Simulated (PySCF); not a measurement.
Predicted microwave data (PySCF 2.14.0, PBE0-D3(BJ)/def2-SVP geometry optimisation, gas phase) for one isomer of C5H6F2:

- Rotational constants: A = 3533, B = 2425, C = 1453 MHz
- Dipole components: |μa| = 0.66 D, |μb| = 0.18 D, |μc| = 0.07 D
- Inertial defect: -3.58 u·Å²
- κ: -0.07

Task: Which candidate fits, each taken in the one conformer that was computed?
A. `[F:1][CH2:2][C:3]1=[C:4]([F:5])[CH2:6][CH2:7]1` with F1–C2–C3–C4 120°
B. `[CH2:1]=[C:2]([F:3])/[C:4]([F:5])=[CH:6]\[CH3:7]` with C1–C2–C4–F5 4°
C. `[CH:1]#[C:2][C@H:3]([F:4])[CH2:5][CH2:6][F:7]` with C2–C3–C5–C6 -177°, C3–C5–C6–F7 61°
D. `[F:1][CH2:2][C@@:3]12[CH2:4][C@@H:5]1[C@@H:6]2[F:7]` with F1–C2–C3–C4 -135°

Result: B. It is C=C(F)/C(F)=C\C, an asymmetric top. The candidates at the same level (rigid rotor, commonest isotopes):

```csv
SMILES,A (MHz),B (MHz),C (MHz),μa (D),μb (D),μc (D),Δ (u·Å²),point group,rotor
C=C(F)/C(F)=C\C,3533,2425,1453,0.66,0.18,0.07,-3.58,–,asymmetric top
FC[C@@]12C[C@@H]1[C@@H]2F,4657,1992,1666,1.21,1.70,0.05,-58.91,C1,asymmetric top
C#C[C@H](F)CCF,5511,1416,1286,0.45,1.44,1.32,-55.83,C1,near-prolate asymmetric top
FCC1=C(F)CC1,4243,1896,1413,1.05,0.90,1.10,-27.90,C1,asymmetric top
```

`FCC1=C(F)CC1` has B 22 % too low; `C#C[C@H](F)CCF` has A 56 % too high; `FC[C@@]12C[C@@H]1[C@@H]2F` has A 32 % too high. No structure here is proved a minimum.

Run times: 4 timed runs behind this (PBE0-D3(BJ)/def2-SVP geometry optimisation; inputs of 13 atoms) took 35 s to 2.9 min of wall time each, on one thread of various Arm Neoverse and Intel Xeon processors. The hosts were shared, so the times are rough.
